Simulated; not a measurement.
Lu III, 69 electrons, occupied as [Kr] 4d10 4f14 5s2 5p5 6s1 5d1 (not the ground configuration). Method: scalar-relativistic Kohn-Sham, HCTH/407, spin-unpolarised, spherical densities, point nucleus; computed with a radial shooting solver on a logarithmic mesh with Libxc functionals.

Local quantities along the radius. ELF = 1/(1 + alpha^2) is the electron localisation function; alpha = (tau - tau_W)/tau_unif compares the Pauli kinetic energy density with that of the uniform gas; -r V(r) is the screened charge that the Kohn-Sham potential presents (atomic units); r v_xc is r times the local exchange-correlation potential (hartree bohr); s = |grad rho|/(2 (3 pi^2)^(1/3) rho^(4/3)) is the reduced gradient. tau is taken from the large components.

r (bohr)    ELF    alpha  -r V(r)    r v_xc       s
0.002025  0.999  0.02837    70.13   -0.1442  0.6513
0.002745  0.999  0.03317    69.82   -0.1870  0.6030
0.00372   0.998  0.04130    69.40   -0.2384  0.5776
0.005041  0.997  0.05572    68.84   -0.2980  0.5733
0.006778  0.993  0.08227    68.13   -0.3621  0.5896
0.009186  0.981   0.1391    67.16   -0.4290  0.6278
0.01245   0.931   0.2717    65.91   -0.4874  0.6837
0.01687   0.739   0.5938    64.30   -0.5223  0.7259
0.02268   0.422    1.169    62.31   -0.5372  0.6556
0.03074   0.343    1.385    59.83   -0.6211  0.4137
0.04167   0.568   0.8722    56.79   -0.7572  0.2801
0.05647   0.741   0.5915    53.12   -0.8920  0.3566
0.07653   0.611   0.7976    48.79   -0.9591  0.4792
0.1029    0.348    1.370    43.97   -0.9794  0.3835
0.1394    0.541   0.9213    38.54    -1.145  0.2133
0.189     0.727   0.6121    32.75    -1.294  0.3763
0.2561    0.391    1.249    26.79    -1.194  0.5421
0.3444    0.356    1.345    21.08    -1.263  0.1846
0.4667    0.705   0.6472    15.54    -1.499  0.2737
0.6325    0.585   0.8421    10.93    -1.448  0.5151
0.8572    0.345    1.378    7.588    -1.238  0.5780
1.162     0.464    1.076    5.431    -1.183  0.5777
1.562     0.459    1.086    4.087    -1.052  0.8769
2.117     0.172    2.197    3.180   -0.7562   1.269
2.869     0.136    2.516    2.773   -0.6293   1.410
3.888     0.277    1.614    2.515   -0.4845   2.290
5.227     0.181    2.128    2.581   -0.5783   5.663
7.085     0.010    9.841    2.058  -0.05744   22.03

On this mesh the ELF has minima near r = 0.026, 0.10, 0.30, 0.86, 2.5 bohr, which separate the shells, and maxima near 0.056 (0.74), 0.19 (0.73), 0.47 (0.70), 1.3 (0.51), 3.9 (0.28).

Self-consistent cycle (total energy in hartree, residual of the potential): 1: -14550.10834, 1e+01; 2: -14567.06518, 6e+00; 3: -14569.85294, 1e+00; 4: -14569.54515, 2e+00; 5: -14570.05626, 4e-01; 6: -14570.08404, 2e-01; 7: -14570.08816, 1e-01; 8: -14570.09045, 1e-02; 9: -14570.09048, 4e-04; 10: -14570.09048, 2e-04; 11: -14570.09048, 1e-05; 12: -14570.09048, 6e-06; 13: -14570.09048, 6e-08; 14: -14570.09048, 2e-08; 15: -14570.09048, 6e-09.

The run behind this took 0.23 s of wall time on one thread (processor not recorded).
